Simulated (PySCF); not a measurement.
Several species in one continuum solvent.

All values: PBE0/pcSseg-1 (PySCF, non-relativistic), each on one gas-phase PBE0-D3(BJ)/def2-SVP geometry that isn't relaxed in the solvent. The solvent is an IEF-PCM continuum (cavity from Bondi-type radii × 1.2). The model holds no explicit solvent molecules, cavitation or dispersion. Spin–orbit coupling is left out although an atom past zinc is present.

Problem. Order them by E(solvent) − E(gas) in chloroform (ε = 4.711), most negative first (kcal/mol).
A. selenium hexafluoride (`F[Se](F)(F)(F)(F)F`)
B. `[H]/[N:1]=[CH:2]\[SiH2:3][N:4]([SiH3:5])[SiH3:6]` with N1–C2–Si3–N4 -4°, C2–Si3–N4–Si5 -81°
C. `[PH3+:1][SiH2:2][CH2:3][CH2:4][CH2:5][Cl:6]` (charge +1) with P1–Si2–C3–C4 88°, Si2–C3–C4–C5 -72°, C3–C4–C5–Cl6 64°
D. `[CH3:1][S:2][c:3]1[cH:4][n:5][c:6]([CH3:7])[p:8][cH:9]1` with C1–S2–C3–C4 1°

Solution. C (-43.9), D (-4.0), B (-3.1), A (-0.5).

```tsv
SMILES	charge	ΔE (kcal/mol)	polarisation term (kcal/mol)	HOMO shift (eV)	dipole gas (D)	dipole solvent (D)	atoms
[PH3+][SiH2]CCCCl	1	-43.9	-44.5	+3.07	–	–	17
CSc1cnc(C)pc1	0	-4.0	-4.4	+0.02	1.77	2.19	17
[H]/N=C\[SiH2]N([SiH3])[SiH3]	0	-3.1	-3.4	-0.02	1.98	2.37	16
F[Se](F)(F)(F)(F)F	0	-0.5	-0.5	+0.09	0.00	0.00	7
```

The ion comes first with 43.9 kcal/mol, the neutral species gain 4.0 at most. The polarisation term is half the interaction of the solute with the induced surface charges. No dipole is given for ions, as it depends on the origin.

Run times: 8 timed runs behind this (PBE0/pcSseg-1 NMR shielding; inputs of 7 to 17 atoms) took 14 to 46 s of wall time each (median 28 s), on one thread of Arm Neoverse V2 or Intel Xeon 6975P-C (where recorded). Some hosts were shared with other jobs, which can slow a run.
